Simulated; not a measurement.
Relaxed structures of C2H4BCl, closed shell (PBE0-D4/def2-TZVP; forces vanish, vibrations not checked; lower isomers may exist, and structures with a doubtful reference or unclear bonds are left out; Å). Program: an electronic-structure code. Basis: def2-TZVPP. Cores are frozen in the correlated methods.

Rank them by CCSD(T) energy, lowest first, and give each one's height above the lowest. Links in brackets join atoms within 1.22 times the sum of their covalent radii (1.1 for two metals). (Judge from chemistry; the value comes from the calculation.)
A.
C₂H₄BCl ([BH][C]([CH3])[Cl])
```
8
angstrom
B 0.1268 1.0809 -1.2504
C -0.1764 0.0724 -0.3566
C 0.2232 -0.4712 0.9559
Cl -1.5037 -0.7623 -1.2050
H 0.3390 1.9155 -2.0471
H 1.0399 0.1227 1.3715
H 0.5624 -1.5079 0.8682
H -0.6113 -0.4502 1.6635
```
B.
a complex of C₂H₃B ([BH2]1[C][CH]1) + HCl
```
8
angstrom
B -0.0945 0.6305 -1.0896
C -0.7608 -0.6960 -0.5384
C -1.2299 -0.5270 -1.7103
Cl 0.8007 -0.8873 2.8462
H -0.0636 1.3437 -2.0363
H 1.3802 0.1954 2.4841
H -0.5600 -1.1026 0.4358
H 0.5992 0.9540 -0.1674
```
C.
C₂H₄BCl ([CH3][CH][B][Cl])
```
8
angstrom
B -0.8718 0.2669 -1.4280
C 0.2133 0.4511 -0.5947
C 0.4533 -0.0945 0.7843
Cl -2.1783 0.0636 -2.4690
H 1.0000 1.0842 -1.0082
H 0.5825 0.7124 1.5123
H 1.3598 -0.7069 0.8154
H -0.3746 -0.7165 1.1276
```

Computed: C (0.00 kcal/mol), A (34.47 kcal/mol), B (70.78 kcal/mol). Heights count from the lowest.

T1 diagnostic: at most 0.013.

For scale, one of the runs: CCSD(T)/def2-TZVPP, 191 basis functions, launched by `dft run in.yaml --threads 2 --pin off --events-out ev --progress --plain --max-ram 4352MiB`. Hardware: 2 CPU threads of an AMD EPYC 9R45, shared host. Wall time 17 s; peak host memory 2.1 GiB.
